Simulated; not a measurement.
Values are calculated unless marked as measured or tabulated.
The lanthanum ion La+, configuration [Xe] 5d2. Code: a radial shooting solver on a logarithmic mesh with Libxc functionals. Model: scalar-relativistic Kohn-Sham, PW91, spin-unpolarised, spherical densities, finite nucleus; Fermi nuclear charge, rms radius 4.855 fm.

Unscreened Slater integrals over Kohn-Sham orbitals (eV). Empty in this configuration: 4f.

\begin{tabular}{lr}
integral & value \\ \hline
F0(5d,5d) & 8.5451 \\
F2(5d,5d) & 4.3535 \\
F4(5d,5d) & 2.8422 \\
F0(5d,5p) & 10.186 \\
F2(5d,5p) & 4.6808 \\
G1(5d,5p) & 5.2905 \\
G3(5d,5p) & 3.2517 \\
F0(5d,5s) & 10.533 \\
G2(5d,5s) & 3.2154 \\
F0(5d,4d) & 11.358 \\
F2(5d,4d) & 2.0269 \\
F4(5d,4d) & 0.81706 \\
G0(5d,4d) & 0.42332 \\
G2(5d,4d) & 0.50574 \\
G4(5d,4d) & 0.41573 \\
F0(5d,4f) & 10.879 \\
F2(5d,4f) & 3.0476 \\
F4(5d,4f) & 1.5796 \\
G1(5d,4f) & 1.9019 \\
G3(5d,4f) & 1.3899 \\
G5(5d,4f) & 1.0251 \\
F0(5p,5p) & 13.507 \\
F2(5p,5p) & 7.2736 \\
F0(5p,5s) & 14.444 \\
G1(5p,5s) & 9.6514 \\
F0(5p,4d) & 16.892 \\
F2(5p,4d) & 4.8249 \\
G1(5p,4d) & 1.3792 \\
G3(5p,4d) & 1.3365 \\
F0(5p,4f) & 15.571 \\
F2(5p,4f) & 5.9858 \\
G2(5p,4f) & 3.7062 \\
G4(5p,4f) & 2.7502 \\
F0(5s,5s) & 15.665 \\
F0(5s,4d) & 19.141 \\
G2(5s,4d) & 2.1454 \\
F0(5s,4f) & 17.326 \\
G3(5s,4f) & 4.0120 \\
F0(4d,4d) & 31.939 \\
F2(4d,4d) & 16.269 \\
F4(4d,4d) & 10.877 \\
F0(4d,4f) & 25.618 \\
F2(4d,4f) & 11.803 \\
F4(4d,4f) & 7.4331 \\
G1(4d,4f) & 13.892 \\
G3(4d,4f) & 8.5981 \\
G5(4d,4f) & 6.0458 \\
F0(4f,4f) & 21.578 \\
F2(4f,4f) & 9.8644 \\
F4(4f,4f) & 6.1147 \\
F6(4f,4f) & 4.3784 \\
\end{tabular}

Derived for the open shells (J is the average intra-shell exchange parameter used in DFT+U). 5d: Racah B = F2/49 - 5 F4/441 = 0.05662 eV, C = 35 F4/441 = 0.2256 eV, C/B = 3.98, F4/F2 = 0.653, J = (F2 + F4)/14 = 0.5140 eV.

The run behind this took 0.14 s (wall time) on one thread of Arm Neoverse V2. The host was shared, so the time is rough.
